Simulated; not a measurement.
Mt, configuration [Rn] 5f14 6d7.5 7s1.5 (fractional occupations, a model configuration). Calculated with a radial shooting solver on a logarithmic mesh with Libxc functionals: scalar-relativistic Kohn-Sham, LDA (Slater exchange, Perdew-Wang correlation), spin-unpolarised, spherical densities, point nucleus.

Normalised radial functions P(r) = r R(r), r in bohr:

r              6d
0.001012   0.0000
0.001382   0.0000
0.001888   0.0001
0.002579   0.0002
0.003524   0.0005
0.004814   0.0012
0.006577   0.0027
0.009057   0.0059
0.01237    0.0124
0.0169     0.0251
0.02309    0.0484
0.03155    0.0858
0.0431     0.1355
0.05888    0.1785
0.08044    0.1710
0.1099     0.0638
0.1513    -0.1317
0.2068    -0.2501
0.2825    -0.1098
0.3859     0.2230
0.5272     0.3661
0.7202     0.0680
0.9839    -0.4379
1.344     -0.7532
1.836     -0.7425
2.529     -0.5294
3.455     -0.2964
4.72      -0.1276
6.448     -0.0394
8.809     -0.0079

6d: eigenvalue -5.660 eV, 3 radial nodes at r = 0.123, 0.315, 0.752 bohr, <r> = 2.01 bohr, 90 % of the charge inside 3.14 bohr.

Time and hardware: the calculation behind this took 0.28 s (wall time) on one thread (processor not recorded).
